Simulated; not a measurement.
Computed with B3LYP-D3(BJ)/def2-SVP. No frequencies were computed at this level.

Input:
```yaml
crystal:
  periodic: [false, false, false]
  atoms:
    - { symbol: C, position_ang: [-1.485112, 1.094597, -1.486923] }
    - { symbol: O, position_ang: [-0.545085, 0.050848, -1.274109] }
    - { symbol: C, position_ang: [0.000001, 0.0, 0.0] }
    - { symbol: O, position_ang: [0.55072, 1.24132, 0.280873] }
    - { symbol: C, position_ang: [1.089849, 1.380359, 1.587917] }
    - { symbol: O, position_ang: [-0.950431, -0.277317, 0.970994] }
    - { symbol: C, position_ang: [-1.561328, -1.55593, 0.869466] }
    - { symbol: O, position_ang: [0.944799, -1.014849, 0.02224] }
    - { symbol: C, position_ang: [1.95659, -0.919025, -0.970459] }
    - { symbol: H, position_ang: [-0.982346, 2.06286, -1.509642] }
    - { symbol: H, position_ang: [-1.93909, 0.87848, -2.451343] }
    - { symbol: H, position_ang: [-2.243108, 1.095537, -0.70027] }
    - { symbol: H, position_ang: [1.767546, 0.553954, 1.814108] }
    - { symbol: H, position_ang: [0.290259, 1.409427, 2.329963] }
    - { symbol: H, position_ang: [1.631884, 2.323194, 1.57499] }
    - { symbol: H, position_ang: [-2.389624, -1.533991, 1.573989] }
    - { symbol: H, position_ang: [-0.852099, -2.340655, 1.137841] }
    - { symbol: H, position_ang: [-1.928152, -1.72721, -0.145169] }
    - { symbol: H, position_ang: [2.403697, 0.077706, -0.968663] }
    - { symbol: H, position_ang: [1.544182, -1.131614, -1.958157] }
    - { symbol: H, position_ang: [2.696847, -1.66769, -0.697643] }
basis:
  gaussian: { orbitals: def2-svp }
hamiltonian:
  xc: b3lyp
  dispersion: d3bj
relax:
  max_steps: 150
```

Output:

```
Functional definition: B3LYP
2063 factors; integrals over basis functions are off by at most 3.0e-4 eV
mean field evaluation 1: about -13546.9079 eV, gradient 7.3e1 eV
mean field evaluation 2: about -13543.2731 eV, gradient 8.7e1 eV
mean field evaluation 4: about -13557.9964 eV, gradient 2.8e0 eV
mean field evaluation 8: about -13558.0731 eV, gradient 1.9e-1 eV
mean field evaluation 16: about -13558.0732 eV, gradient 3.6e-6 eV
mean field -13558.07320595 eV, -498.2500003266 hartree, gradient 3.6e-6 eV, S^2 0.000000; 0 other end points of the search recorded, 0 dependent functions left out
reference -13558.07350393 eV, -498.2500112772 hartree; 37, 37 occupied and 149, 149 virtual orbitals, 2063 factors
relax step   1: F+E_penalty+E_count = -13558.82528587 eV  Δ(F+E_penalty+E_count) = +0.000e0 eV  max|allowed force component| = 4.600e-1 eV/Å  Δτ_max = 0.0000 Å  (27 SCF iters, accepted)
these checks for a lower state are left out or cut short: starts, cluster_reference, orbital_swaps, neighbouring_geometries, increment
2063 factors; integrals over basis functions are off by at most 3.1e-4 eV
mean field -13558.11172602 eV, -498.2514159130 hartree, gradient 1.1e-5 eV, S^2 0.000000; 0 other end points of the search recorded, 0 dependent functions left out
reference -13558.11202465 eV, -498.2514268876 hartree; 37, 37 occupied and 149, 149 virtual orbitals, 2063 factors
relax step   2: F+E_penalty+E_count = -13558.85797639 eV  Δ(F+E_penalty+E_count) = -3.269e-2 eV  max|allowed force component| = 2.218e-1 eV/Å  Δτ_max = 0.0291 Å  (29 SCF iters, accepted)
these checks for a lower state are left out or cut short: starts, cluster_reference, orbital_swaps, neighbouring_geometries, increment
2063 factors; integrals over basis functions are off by at most 3.1e-4 eV
mean field -13558.11803965 eV, -498.2516479347 hartree, gradient 1.1e-5 eV, S^2 0.000000; 0 other end points of the search recorded, 0 dependent functions left out
reference -13558.11833814 eV, -498.2516589039 hartree; 37, 37 occupied and 149, 149 virtual orbitals, 2063 factors
relax step   3: F+E_penalty+E_count = -13558.86207707 eV  Δ(F+E_penalty+E_count) = -4.101e-3 eV  max|allowed force component| = 7.269e-2 eV/Å  Δτ_max = 0.0199 Å  (30 SCF iters, accepted)
these checks for a lower state are left out or cut short: starts, cluster_reference, orbital_swaps, neighbouring_geometries, increment
2063 factors; integrals over basis functions are off by at most 3.1e-4 eV
mean field evaluation 32: about -13558.1178 eV, gradient 4.8e-1 eV
mean field -13558.11867561 eV, -498.2516713057 hartree, gradient 1.8e-5 eV, S^2 0.000000; 0 other end points of the search recorded, 0 dependent functions left out
reference -13558.11897378 eV, -498.2516822634 hartree; 37, 37 occupied and 149, 149 virtual orbitals, 2063 factors
relax step   4: F+E_penalty+E_count = -13558.86265566 eV  Δ(F+E_penalty+E_count) = -5.786e-4 eV  max|allowed force component| = 1.034e-2 eV/Å  Δτ_max = 0.0083 Å  (23 SCF iters, accepted)
these checks for a lower state are left out or cut short: starts, cluster_reference, orbital_swaps, neighbouring_geometries, increment
2063 factors; integrals over basis functions are off by at most 3.1e-4 eV
mean field -13558.11885035 eV, -498.2516777275 hartree, gradient 1.3e-5 eV, S^2 0.000000; 0 other end points of the search recorded, 0 dependent functions left out
reference -13558.11914836 eV, -498.2516886789 hartree; 37, 37 occupied and 149, 149 virtual orbitals, 2063 factors
relax step   5: F+E_penalty+E_count = -13558.86275936 eV  Δ(F+E_penalty+E_count) = -1.037e-4 eV  max|allowed force component| = 1.177e-2 eV/Å  Δτ_max = 0.0095 Å  (22 SCF iters, accepted)
these checks for a lower state are left out or cut short: starts, cluster_reference, orbital_swaps, neighbouring_geometries, increment
2063 factors; integrals over basis functions are off by at most 3.1e-4 eV
mean field -13558.11903613 eV, -498.2516845545 hartree, gradient 5.9e-6 eV, S^2 0.000000; 0 other end points of the search recorded, 0 dependent functions left out
reference -13558.11933412 eV, -498.2516955057 hartree; 37, 37 occupied and 149, 149 virtual orbitals, 2063 factors
relax step   6: F+E_penalty+E_count = -13558.86278067 eV  Δ(F+E_penalty+E_count) = -2.131e-5 eV  max|allowed force component| = 3.295e-3 eV/Å  Δτ_max = 0.0028 Å  (22 SCF iters, accepted)
2063 factors; integrals over basis functions are off by at most 3.1e-4 eV
mean field evaluation 64: about -13558.1190 eV, gradient 5.8e-5 eV
mean field -13558.11903613 eV, -498.2516845545 hartree, gradient 5.9e-6 eV, S^2 0.000000; 1 other end points of the search recorded, 0 dependent functions left out
reference -13558.11933412 eV, -498.2516955057 hartree; 37, 37 occupied and 149, 149 virtual orbitals, 2063 factors
Total energy: -13558.86307867 eV, -498.2790276136 hartree
Atom 0 at    -1.467835     1.110026    -1.507216 Å, force     0.001755     0.000541    -0.001982 eV/Å
Atom 1 at    -0.543575     0.061064    -1.273560 Å, force    -0.001418    -0.000653    -0.003295 eV/Å
Atom 2 at     0.000000     0.000000     0.000000 Å, force    -0.000002    -0.000000    -0.000001 eV/Å
Atom 3 at     0.545815     1.240633     0.289953 Å, force     0.001699     0.003229    -0.000010 eV/Å
Atom 4 at     1.069273     1.401221     1.597385 Å, force    -0.001749     0.002063    -0.000007 eV/Å
Atom 5 at    -0.945986    -0.286633     0.971653 Å, force    -0.002688     0.000032     0.002464 eV/Å
Atom 6 at    -1.549472    -1.566947     0.895663 Å, force     0.000943    -0.000132     0.002529 eV/Å
Atom 7 at     0.943747    -1.015064     0.011954 Å, force     0.002411    -0.002607     0.000842 eV/Å
Atom 8 at     1.948034    -0.944300    -0.985831 Å, force    -0.000952    -0.002471    -0.000540 eV/Å
Atom 9 at    -0.967553     2.090815    -1.508531 Å, force    -0.000380     0.000102     0.000175 eV/Å
Atom 10 at    -1.914030     0.920428    -2.493082 Å, force     0.000781    -0.000013     0.001028 eV/Å
Atom 11 at    -2.261755     1.117846    -0.742102 Å, force    -0.001902    -0.000282     0.001103 eV/Å
Atom 12 at     1.779356     0.594232     1.842988 Å, force     0.001837    -0.001199     0.000334 eV/Å
Atom 13 at     0.266840     1.408499     2.351227 Å, force     0.000315    -0.000199     0.000216 eV/Å
Atom 14 at     1.595930     2.365325     1.607608 Å, force    -0.000774    -0.000984    -0.000316 eV/Å
Atom 15 at    -2.371540    -1.569406     1.624475 Å, force     0.001075     0.000294    -0.000652 eV/Å
Atom 16 at    -0.830708    -2.363131     1.144058 Å, force    -0.000239    -0.000195    -0.000301 eV/Å
Atom 17 at    -1.954148    -1.756275    -0.112385 Å, force    -0.001333    -0.000208    -0.001759 eV/Å
Atom 18 at     2.436544     0.044194    -0.988500 Å, force     0.001400     0.001689     0.000322 eV/Å
Atom 19 at     1.531419    -1.136179    -1.986753 Å, force     0.000303     0.000292    -0.000092 eV/Å
Atom 20 at     2.689644    -1.716348    -0.739001 Å, force    -0.001082     0.000703    -0.000061 eV/Å
Dipole moment:     0.000000    -0.000000     0.000000 e Å
```

Cost: roughly 100 core-seconds.
